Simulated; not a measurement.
`CC#C[O][GeH3]` + `[CH3][GeH]([F])[Cl]` → `[F][GeH]([Cl])[GeH3]` + `CC#COC`  (formal exchange of groups at a Ge–O bond)

Gas-phase electronic energies from the program, PBE0-D4/def2-TZVP geometries. CCSD(T)/CBS adds triple-zeta CCSD(T) − MP2 to the extrapolated MP2 energy (def2 sets, frozen cores). DFT in def2-TZVPP. B3LYP here is the variant with VWN-RPA as its local correlation; programs differ in this. For Ge outer-core shells are correlated without core-valence functions, which leaves a few kJ/mol of doubt a bond. Scalar relativity is left out up to krypton.

```json
{"level": "r2SCAN-D4", "ΔE (kJ/mol)": "90.3", "difference from CCSD(T)/CBS": "-5.5"}
{"level": "ωB97X-V", "ΔE (kJ/mol)": "91.6", "difference from CCSD(T)/CBS": "-4.2"}
{"level": "PBE", "ΔE (kJ/mol)": "76.7", "difference from CCSD(T)/CBS": "-19.1"}
{"level": "r2SCAN", "ΔE (kJ/mol)": "90.1", "difference from CCSD(T)/CBS": "-5.7"}
{"level": "PBE0", "ΔE (kJ/mol)": "82.5", "difference from CCSD(T)/CBS": "-13.3"}
{"level": "B3LYP", "ΔE (kJ/mol)": "83.6", "difference from CCSD(T)/CBS": "-12.2"}
{"level": "HF/def2-TZVPP", "ΔE (kJ/mol)": "99.7", "difference from CCSD(T)/CBS": "3.9"}
{"level": "SCS-MP2/def2-TZVPP", "ΔE (kJ/mol)": "105.2", "difference from CCSD(T)/CBS": "9.4"}
{"level": "HF/def2-QZVPP", "ΔE (kJ/mol)": "99.7", "difference from CCSD(T)/CBS": "3.9"}
{"level": "MP2/CBS(def2)", "ΔE (kJ/mol)": "105.3", "difference from CCSD(T)/CBS": "9.5"}
{"level": "CCSD(T)/CBS", "ΔE (kJ/mol)": "95.8", "difference from CCSD(T)/CBS": "0"}
```

Largest T1 diagnostic among the species: 0.012.

From PBE to PBE0 (25 % exact exchange), in def2-TZVPP and without D4, ΔE moves by +5.9 kJ/mol.

CCSD(T)/CBS has its own doubt, a few kJ/mol and more with outer-core shells, so smaller differences from it don't rank the levels.

Wall times of runs on species here (8 to 11 atoms): PBE0-D4/def2-TZVPP single point (4 runs), 2 to 3.6 s each; r2SCAN-D4/def2-TZVPP single point (4 runs), 3.3 to 5.5 s each; wB97X-V/def2-TZVPP single point (4 runs), 5.5 to 8.5 s each; PBE0-D4/def2-TZVP relaxation (4 runs), 17 to 27 s each; CCSD(T)/def2-TZVPP single point (4 runs), 99 s to 4.4 min each; PBE0-D4/def2-TZVP vibrational analysis (2 runs), 97 s to 2.6 min each. They ran on 4 threads of Arm Neoverse V1 or Arm Neoverse V2 (where recorded). Some hosts were shared with other jobs. The program was a development build.
